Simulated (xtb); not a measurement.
xtb input (GFN1-xTB):

```bash
xtb mol.xyz --gfn 1 --sp --chrg -1 --uhf 0
```
mol.xyz:
```
10

C      1.28265222     0.82069459    -1.03248545
Si     0.09716753     0.03097980    -0.01004530
O     -0.52370021    -1.35853633    -0.76341747
O     -1.19796084     1.07384487     0.33558424
O      0.40245126    -0.58049345     1.53493315
H      1.61588884     1.82973172    -0.79306542
H      2.05624026     0.22810124    -1.51916842
H     -0.49802104    -1.18730411    -1.71007525
H     -1.28706691     1.65594518    -0.42556368
H     -0.38962176    -0.96287927     1.92662024
```

Output:

```
           -------------------------------------------------
          |                Calculation Setup                |
           -------------------------------------------------

           -------------------------------------------------
          |                 G F N 1 - x T B                 |
           -------------------------------------------------

        Reference                      10.1021/acs.jctc.7b00118
      * Hamiltonian:
        H0-scaling (s, p, d)           1.850000    2.250000    2.000000
        zeta-weighting                 0.000000
      * Dispersion:
        s8                             2.400000
        a1                             0.630000
        a2                             5.000000
        s9                             0.000000
      * Repulsion:
        kExp                           1.500000
        rExp                           1.000000
      * Coulomb:
        alpha                          2.000000
        third order                    atomic
        anisotropic                    false
      * Halogen bond correction:
        rad-scale                      1.300000
        damping                        0.440000

          ...................................................
          :                      SETUP                      :
          :.................................................:
          :  # basis functions                  36          :
          :  # atomic orbitals                  35          :
          :  # shells                           21          :
          :  # electrons                        32          :
          :  # halogen bonds                     0          :
          :  max. iterations                   250          :
          :  Hamiltonian                  GFN1-xTB          :
          :  restarted?                      false          :
          :  GBSA solvation                  false          :
          :  PC potential                    false          :
          :  electronic temp.          300.0000000     K    :
          :  accuracy                    1.0000000          :
          :  -> integral cutoff          0.2500000E+02      :
          :  -> integral neglect         0.1000000E-07      :
          :  -> SCF convergence          0.1000000E-05 Eh   :
          :  -> wf. convergence          0.2000000E-04 e    :
          :  Broyden damping             0.4000000          :
          :  net charge                         -1          :
          :  unpaired electrons                  0          :
          ...................................................

 iter      E             dE          RMSdq      gap      omega  full diag
   1    -21.2293034 -0.212293E+02  0.855E+00    6.21       0.0  T
   2    -21.2497914 -0.204880E-01  0.503E+00    5.45       1.0  T
   3    -21.2409801  0.881125E-02  0.932E-01    5.05       1.0  T
   4    -21.2523846 -0.114045E-01  0.180E-01    5.03       1.0  T
   5    -21.2525743 -0.189698E-03  0.634E-02    5.11       1.0  T
   6    -21.2525873 -0.129795E-04  0.989E-03    5.14       3.2  T
   7    -21.2525872  0.955569E-07  0.274E-03    5.14      11.5  T
   8    -21.2525873 -0.122895E-06  0.216E-04    5.14     146.4  T
   9    -21.2525873 -0.165805E-09  0.291E-05    5.14    1086.9  T
  10    -21.2525873 -0.433076E-11  0.208E-05    5.14    1522.2  T

   *** convergence criteria satisfied after 10 iterations ***

         #    Occupation            Energy/Eh            Energy/eV
      -------------------------------------------------------------
         1        2.0000           -0.5346209             -14.5478
       ...           ...                  ...                  ...
        10        2.0000           -0.3117755              -8.4838
        11        2.0000           -0.2888567              -7.8602
        12        2.0000           -0.2864944              -7.7959
        13        2.0000           -0.2715967              -7.3905
        14        2.0000           -0.2521954              -6.8626
        15        2.0000           -0.2157549              -5.8710
        16        2.0000           -0.1182652              -3.2182 (HOMO)
        17                          0.0706996               1.9238 (LUMO)
        18                          0.0868481               2.3633
        19                          0.0935993               2.5470
        20                          0.1286365               3.5004
        21                          0.1620863               4.4106
       ...                                ...                  ...
        35                          1.5625477              42.5191
      -------------------------------------------------------------
                  HL-Gap            0.1889648 Eh            5.1420 eV
             Fermi-level           -0.0237828 Eh           -0.6472 eV

 SCC (total)                   0 d,  0 h,  0 min,  0.011 sec
 SCC setup                      ...        0 min,  0.000 sec (  1.287%)
 Dispersion                     ...        0 min,  0.000 sec (  0.800%)
 classical contributions        ...        0 min,  0.000 sec (  0.325%)
 integral evaluation            ...        0 min,  0.003 sec ( 23.483%)
 iterations                     ...        0 min,  0.003 sec ( 30.310%)
 molecular gradient             ...        0 min,  0.004 sec ( 39.887%)
 printout                       ...        0 min,  0.000 sec (  3.750%)

         :::::::::::::::::::::::::::::::::::::::::::::::::::::
         ::                     SUMMARY                     ::
         :::::::::::::::::::::::::::::::::::::::::::::::::::::
         :: total energy             -21.108159191708 Eh    ::
         :: gradient norm              0.041758212200 Eh/a0 ::
         :: HOMO-LUMO gap              5.141995249143 eV    ::
         ::.................................................::
         :: SCC energy               -21.252587347294 Eh    ::
         :: -> electrostatic           0.274994638687 Eh    ::
         :: repulsion energy           0.147397319116 Eh    ::
         :: dispersion energy         -0.002969163530 Eh    ::
         :: halogen bond corr.         0.000000000000 Eh    ::
         :: add. restraining           0.000000000000 Eh    ::
         :: total charge              -1.000000000000 e     ::
         :::::::::::::::::::::::::::::::::::::::::::::::::::::

           -------------------------------------------------
          |                Property Printout                |
           -------------------------------------------------

    * Orbital Energies and Occupations

         #    Occupation            Energy/Eh            Energy/eV
      -------------------------------------------------------------
         1        2.0000           -0.5346209             -14.5478
       ...           ...                  ...                  ...
         4        2.0000           -0.3954292             -10.7602
         5        2.0000           -0.3797416             -10.3333
         6        2.0000           -0.3780259             -10.2866
         7        2.0000           -0.3488309              -9.4922
         8        2.0000           -0.3277703              -8.9191
         9        2.0000           -0.3128954              -8.5143
        10        2.0000           -0.3117755              -8.4838
        11        2.0000           -0.2888567              -7.8602
        12        2.0000           -0.2864944              -7.7959
        13        2.0000           -0.2715967              -7.3905
        14        2.0000           -0.2521954              -6.8626
        15        2.0000           -0.2157549              -5.8710
        16        2.0000           -0.1182652              -3.2182 (HOMO)
        17                          0.0706996               1.9238 (LUMO)
Note: The following floating-point exceptions are signalling: IEEE_DENORMAL
normal termination of xtb
        18                          0.0868481               2.3633
        19                          0.0935993               2.5470
        20                          0.1286365               3.5004
        21                          0.1620863               4.4106
        22                          0.2008705               5.4660
        23                          0.2158945               5.8748
        24                          0.3194368               8.6923
        25                          0.3849127              10.4740
        26                          0.4806619              13.0795
        27                          0.4922603              13.3951
       ...                                ...                  ...
        35                          1.5625477              42.5191
      -------------------------------------------------------------
                  HL-Gap            0.1889648 Eh            5.1420 eV
             Fermi-level           -0.0237828 Eh           -0.6472 eV

  Mulliken/CM5 charges         n(s)   n(p)   n(d)
     1C    -0.50695 -0.55433   0.997  3.510  0.000
     2Si    0.41856  0.31977   0.883  1.581  1.117
     3O    -0.59324 -0.76533   1.679  4.915  0.000
     4O    -0.59361 -0.76577   1.679  4.915  0.000
     5O    -0.57986 -0.74897   1.665  4.914  0.000
     6H    -0.02003  0.03579   1.020  0.000  0.000
     7H    -0.02002  0.03581   1.020  0.000  0.000
     8H     0.29358  0.47606   0.706  0.000  0.000
     9H     0.29354  0.47602   0.706  0.000  0.000
    10H     0.30802  0.49093   0.692  0.000  0.000

Wiberg/Mayer (AO) data.
largest (>0.10) Wiberg bond orders for each atom

 ---------------------------------------------------------------------------
     #   Z sym  total        # sym  WBO       # sym  WBO       # sym  WBO
 ---------------------------------------------------------------------------
     1   6 C    3.642 --     2 Si   1.609     6 H    0.955     7 H    0.955
     2  14 Si   5.141 --     1 C    1.609     5 O    1.150     3 O    1.115
                             4 O    1.114
     3   8 O    2.073 --     2 Si   1.115     8 H    0.882
     4   8 O    2.072 --     2 Si   1.114     9 H    0.882
     5   8 O    2.085 --     2 Si   1.150    10 H    0.875
     6   1 H    1.006 --     1 C    0.955
     7   1 H    1.006 --     1 C    0.955
     8   1 H    0.943 --     3 O    0.882
     9   1 H    0.943 --     4 O    0.882
    10   1 H    0.919 --     5 O    0.875
 ---------------------------------------------------------------------------

Topologies differ in total number of bonds
Writing topology from bond orders to xtbtopo.mol

 dipole moment from electron density (au)
     X       Y       Z
  -1.4248  -0.2701  -0.2516  total (Debye):    3.741

           -------------------------------------------------
          | TOTAL ENERGY              -21.108159191708 Eh   |
          | GRADIENT NORM               0.041758212200 Eh/α |
          | HOMO-LUMO GAP               5.141995249143 eV   |
           -------------------------------------------------

------------------------------------------------------------------------
------------------------------------------------------------------------
 total:
 SCF:
```

It need not be the lowest isomer of its formula. Whether it binds its extra electron was not tested at this geometry.
